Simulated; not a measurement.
An input meant for Cr(C6H5SMe)(CO)3 (C₁₀H₈CrO₃S) (charge 0, singlet; scaled by 1.05).

```yaml
crystal:
  periodic: [false, false, false]
  atoms:
    - {symbol: Cr, position_ang: [-0.155309, 0.647087, -0.878028]}
    - {symbol: C, position_ang: [-0.477810, -0.502687, 1.158522]}
    - {symbol: S, position_ang: [-0.950628, -2.253645, 1.554081]}
    - {symbol: C, position_ang: [0.646092, -3.228719, 1.188711]}
    - {symbol: C, position_ang: [-1.613617, 0.455479, 0.930804]}
    - {symbol: C, position_ang: [-1.328153, 1.895023, 0.655742]}
    - {symbol: C, position_ang: [0.073584, 2.409717, 0.621322]}
    - {symbol: C, position_ang: [1.195515, 1.439169, 0.790194]}
    - {symbol: C, position_ang: [0.934975, -0.005577, 1.079257]}
    - {symbol: H, position_ang: [0.360349, -4.345706, 1.332298]}
    - {symbol: H, position_ang: [1.501767, -2.968209, 1.931864]}
    - {symbol: H, position_ang: [0.985950, -3.067454, 0.088594]}
    - {symbol: H, position_ang: [-2.698454, 0.063952, 0.922774]}
    - {symbol: H, position_ang: [-2.207966, 2.611903, 0.443830]}
    - {symbol: H, position_ang: [0.287023, 3.516353, 0.379544]}
    - {symbol: H, position_ang: [2.287116, 1.802114, 0.691296]}
    - {symbol: H, position_ang: [1.822904, -0.728393, 1.199116]}
    - {symbol: C, position_ang: [1.326791, 0.950582, -2.057493]}
    - {symbol: O, position_ang: [2.282181, 1.151158, -2.802213]}
    - {symbol: C, position_ang: [-1.290045, 1.433684, -2.212367]}
    - {symbol: O, position_ang: [-2.018229, 1.945070, -3.057525]}
    - {symbol: C, position_ang: [-0.408273, -1.057827, -1.722950]}
    - {symbol: O, position_ang: [-0.555784, -2.163083, -2.237374]}
basis:
  gaussian: {orbitals: def2-TZVP, fitting: {mean_field: def2-universal-jkfit}}
hamiltonian: {xc: {name: TPSS}}
```

```sh
$ dft run in.yaml --threads 2 --pin off --events-out ev --progress --plain --max-ram 22528MiB --backend cuda --devices 0, --max-vram 18GiB
```

It prints (some lines left out):

```
Error: YAML parse error: error: line 29 column 19: hamiltonian.xc: no functional is named "TPSS"; the names, which are not case-sensitive, are SVWN5, SPW92, PBE, PBE0, PBEsol, revPBE, revPBE0, RPBE, rPW86-PBE, HSE06, wPBEh, LC-wPBE, HISS, HF, BLYP, B3LYP, B3LYP5, BHLYP, CAM-B3LYP, r2SCAN, r2SCANh, r2SCAN0, r2SCAN50, B97, wB97, wB97X, wB97X-V, B97M-V, wB97M-V, B2PLYP, B2GP-PLYP, PBE0-DH, PBE-QIDH
27 | basis:
28 |   gaussian: {orbitals: def2-TZVP, fitting: {mean_field: def2-universal-jkfit}}
29 | hamiltonian: {xc: {name: TPSS}}
```

Task: What is wrong with this run?

Result: The method's name isn't one that the program takes here. The program refused the input.

The run behind this (23 atoms in its input) lasted 0.05 s of wall time on one NVIDIA H100 GPU, with 2 threads of AMD EPYC 7R13. The host and GPU were shared, and the program was a development build.
